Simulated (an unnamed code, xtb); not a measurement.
System: sum formula ReO2Cl (charge 0, triplet). This is an excited triplet: at this geometry the singlet lies 0.14 eV lower at wB97M-V/def2-TZVPD. SMILES: [O]=[Re]([Cl])=[O]

Atoms: Re1, O2, O3, Cl4. Bonds: Re1-O2, Re1-O3, Re1-Cl4.

Optimised bond lengths (Å) and angles (degrees) at several levels: GFN-FF with xtb; GFN1-xTB with xtb; GFN2-xTB with xtb; B3LYP-D3(BJ)/def2-TZVP with the unnamed code.

```json
[
 {"coordinate": "Re1-O2", "GFN-FF": "1.751", "GFN1-xTB": "1.647", "GFN2-xTB": "1.647", "B3LYP-D3(BJ)/def2-TZVP": "1.705"},
 {"coordinate": "Re1-Cl4", "GFN-FF": "2.255", "GFN1-xTB": "2.179", "GFN2-xTB": "2.144", "B3LYP-D3(BJ)/def2-TZVP": "2.274"},
 {"coordinate": "O2-Re1-O3", "GFN-FF": "129.2", "GFN1-xTB": "146.3", "GFN2-xTB": "136.9", "B3LYP-D3(BJ)/def2-TZVP": "123.6"},
 {"coordinate": "O2-Re1-Cl4", "GFN-FF": "115.4", "GFN1-xTB": "106.9", "GFN2-xTB": "111.6", "B3LYP-D3(BJ)/def2-TZVP": "118.2"}
]
```
